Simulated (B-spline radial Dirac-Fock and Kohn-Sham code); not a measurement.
Level of theory: ΔSCF Dirac-Fock with Breit, self-energy and vacuum polarisation, finite nucleus, configuration average; a radial atomic solver. The model has no electron correlation.

Question: An atom or ion in its tabulated ground configuration has these computed binding energies (the last is its least bound level). Which is it?

| level | binding energy (eV) |
| --- | --- |
| 1s | 87270.1 |
| 2p1/2 | 16448.1 |
| 2p3/2 | 14406.4 |
| 3d3/2 | 4200.7 |
| 4s | 2363.7 |
| 4p1/2 | 2232.5 |
| 4d | 1873.2 |

Answer: Tl³⁹⁺: Z = 81 with 42 electrons, [Kr] 4d6. The hydrogen-like estimate √(E/Ry) = 80.1 for the K level lies 0.9 below Z (screening lowers it, relativity raises it); the outermost level, at 1873.2 eV, fixes the charge.

Question: An atom or ion in its tabulated ground configuration has these computed binding energies (the last is its least bound level). Which is it?

```csv
level,binding energy (eV)
L3,26273.8
M1,11707.5
M2,11270.3
M5,8643.9
N2,5291.0
N3,4731.8
"N4,5",4386.5
```

Answer: Lr⁶⁴⁺: Z = 103 with 39 electrons, [Kr] 4d3.
